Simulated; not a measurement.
Reaction (ligand exchange at the Al–Se bond): `C[Se][Al]([Cl])[Cl]` + `BO` → `B[O][Al]([Cl])[Cl]` + `C[SeH]`

Program: an electronic-structure code. Geometries: PBE0-D4/def2-TZVP. ΔE: electronic, gas phase. CCSD(T)/CBS adds triple-zeta CCSD(T) − MP2 to the extrapolated MP2 energy (def2 sets, frozen cores). This one scheme is used for every species. Functionals use def2-TZVPP. HSE06 is defined as in plane-wave codes. For Se outer-core shells are correlated without core-valence functions, which leaves a few kJ/mol of doubt a bond. Scalar relativity is left out up to krypton. Each species was taken in one conformer, which may not be the lowest.

`C[Se][Al]([Cl])[Cl]`:

```xyz
8

C    -0.582   -1.342   -0.380
Se   -1.159    0.514   -0.674
Al    0.554    1.608    0.360
Cl    0.588    3.689    0.363
Cl    2.082    0.564    1.327
H     0.045   -1.417    0.504
H    -0.040   -1.687   -1.257
H    -1.488   -1.929   -0.243
```

`BO`:

Cartesian coordinates in Å:
```
B -0.019 -0.028 0.420
O 0.337 0.504 -0.766
H 0.360 0.540 1.401
H -0.685 -1.027 0.468
H 0.008 0.011 -1.522
```

`B[O][Al]([Cl])[Cl]`:

Cartesian coordinates in Å:
```
B -0.961 0.949 0.860
O -0.148 0.160 0.149
Al 0.842 -0.829 -0.749
Cl 1.658 -2.520 0.119
Cl 1.244 -0.351 -2.722
H -2.143 0.733 0.853
H -0.492 1.859 1.490
```

`C[SeH]`:

```xyz
6

C     0.539    0.019    0.087
Se   -1.221   -0.817    0.078
H     0.837    0.294   -0.922
H     1.225   -0.733    0.474
H     0.547    0.885    0.745
H    -1.926    0.352   -0.462
```

```
   level  ΔE (eV)
HSE06-D4     0.00
   HSE06    -0.03
```

Question: What does CCSD(T)/CBS give? (Best estimate.)

Answer: The calculation gave: -0.09 eV. The listed levels differ from it by 0.09, 0.06 eV.

Largest T1 diagnostic among the species: 0.014.

The D4 term adds +0.06 eV with B3LYP and +0.04 eV with PBE0; it sums over pairs of atoms, weighted by their polarisabilities, and B3LYP, whose exchange is more repulsive, gets the larger term. Leaving LDA and LC-ωPBE aside and taking each functional with its dispersion term where it has one, the values, not all of them listed here, spread over 0.26 eV, from CAM-B3LYP-D4 to PBE-D4. From PBE to PBE0 (25 % exact exchange), in def2-TZVPP and without D4, ΔE moves by −0.04 eV.

B3LYP here is the variant with VWN-RPA as its local correlation; programs differ in this.

CCSD(T)/CBS has its own doubt, a few kJ/mol and more with outer-core shells, so smaller differences from it don't rank the levels.

Wall-clock times of runs on species here (5 to 8 atoms): HSE06-D4/def2-TZVPP single point, 0.86 s on 2 threads; PBE0-D4/def2-TZVPP single point (4 runs), 0.65 to 4.6 s each on 2 to 4 threads; LC-wPBE/def2-TZVPP single point (2 runs), 3.1 to 3.6 s each on 2 to 4 threads; B3LYP-D4/def2-TZVPP single point (4 runs), 0.85 to 7 s each on 2 to 4 threads; PBE0-D4/def2-TZVP relaxation (4 runs), 3.9 to 34 s each on 2 to 4 threads; PBE0-D4/def2-TZVP vibrational analysis (4 runs), 13 s to 2.9 min each on 2 to 4 threads. The processor was Arm Neoverse V1 (where recorded). Some hosts were shared, so the times are rough. The program was a development build.
